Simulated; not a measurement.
All-electron atom: Th+ in [Rn] 7s1 7p2 (not the ground configuration). All-electron calculation, scalar-relativistic Kohn-Sham, r2SCAN, spin-polarised, spherical densities, finite nucleus; open shells are filled with parallel spins first (spin-orbit coupling, left out, can overturn this in heavy ions); meta-GGA in the generalised Kohn-Sham scheme; Fermi nuclear charge, rms radius 5.7848 fm. Program: a radial shooting solver on a logarithmic mesh with Libxc functionals.

Normalised radial functions P(r) = r R(r), r in bohr:

r	6s up	6p up
0.002029	0.0934	0.0062
0.003279	0.1152	0.0132
0.005299	0.1265	0.0275
0.008563	0.1079	0.0546
0.01395	0.0329	0.0996
0.02254	-0.0962	0.1500
0.03643	-0.1902	0.1527
0.05888	-0.0647	0.0180
0.09592	0.2359	-0.2018
0.155	0.0914	-0.1003
0.2505	-0.3724	0.2981
0.4048	0.1593	-0.0056
0.6542	0.4565	-0.4742
1.066	-0.6784	0.3161
1.722	-0.8605	0.8816
2.784	-0.2158	0.4004
4.498	-0.0126	0.0546
7.328	-0.0001	0.0012
11.84	0.0000	0.0000

6s up: eigenvalue -58.253 eV, 5 radial nodes at r = 0.0160, 0.0655, 0.168, 0.372, 0.816 bohr, <r> = 1.53 bohr, 90 % of the charge inside 2.16 bohr. 6p up: eigenvalue -34.799 eV, 4 radial nodes at r = 0.0612, 0.174, 0.403, 0.925 bohr, <r> = 1.84 bohr, 90 % of the charge inside 2.63 bohr.

The run behind this took 0.43 s on one thread (processor not recorded).
